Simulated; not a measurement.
Problem. Method: scalar-relativistic Kohn-Sham, LDA (Slater exchange, Perdew-Wang correlation), spin-polarised, spherical densities, finite nucleus; open shells are filled with parallel spins first (spin-orbit coupling, left out, can overturn this in heavy ions); Fermi nuclear charge, rms radius of each element as measured or else 0.836 A^(1/3) + 0.57 fm; computed with a radial shooting solver on a logarithmic mesh with Libxc functionals. Response by self-consistent Sternheimer equations with the Hartree and adiabatic LDA kernel, the relativistic mass of each level held fixed and spin-orbit coupling left out. For heavy and open-shell atoms this level of theory can miss by tens of per cent. Estimate the static dipole polarisabilities of Sg3+ ([Rn] 5f14 6d3) and Ru2+ ([Kr] 4d6) and the C6 coefficients of the three pairs.

Solution. alpha = 10.72 and 8.532 bohr^3; C6 = 72.62 (Sg3+-Sg3+), 57.66 (Sg3+-Ru2+), 46.04 (Ru2+-Ru2+) hartree bohr^6.

Run times: of two timed runs behind this, the shorter needed 2.5 s of wall time and the longer 3.3 s, on one thread (processor not recorded).
